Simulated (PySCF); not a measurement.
AlH₇O₂Si₂, SMILES [OH][Al]([OH])[SiH2][SiH3]. Heavy atoms are numbered as in [SiH3:1][SiH2:2][Al:3]([OH:4])[OH:5]. Hydrogens are named by the atom that carries them.

Geometry: B3LYP-D3(BJ)/def2-SVP. The structure was generated by enumeration; whether it is a known compound was not checked. One conformer was computed; it need not be the lowest.

The numbers are results of PBE/def2-TZVP (PySCF), not measurements.

ESP charges are fitted to the potential on shells at 1.4 to 2.0 van der Waals radii. Atomic charges (e), one atom of each kind:

| atom | meta-Löwdin | IAO | ESP fit | Mulliken | Löwdin |
|---|---|---|---|---|---|
| Si1 (SiH3) | 0.19 | … | 0.08 | 0.00 | 0.09 |
| Si2 (SiH2) | -0.03 | -0.03 | 0.03 | -0.08 | 0.03 |
| Al3 | 0.92 | 1.02 | 0.82 | 0.54 | -0.17 |
| O4 (OH) | -0.75 | … | -0.79 | -0.50 | -0.11 |
| H on Si1 | -0.06 | -0.08 | -0.03 | -0.01 | -0.03 |
| H on Si2 | -0.04 | … | -0.04 | -0.01 | 0.00 |
| H on O4 | 0.34 | 0.36 | 0.42 | 0.30 | 0.17 |

**Question.** Fill in the missing entries. (Estimate from the structure and the level; the computed values follow.)

**Answer.** 
- Si1 (SiH3), IAO: 0.27
- O4 (OH), IAO: -0.80
- H on Si2, IAO: -0.06
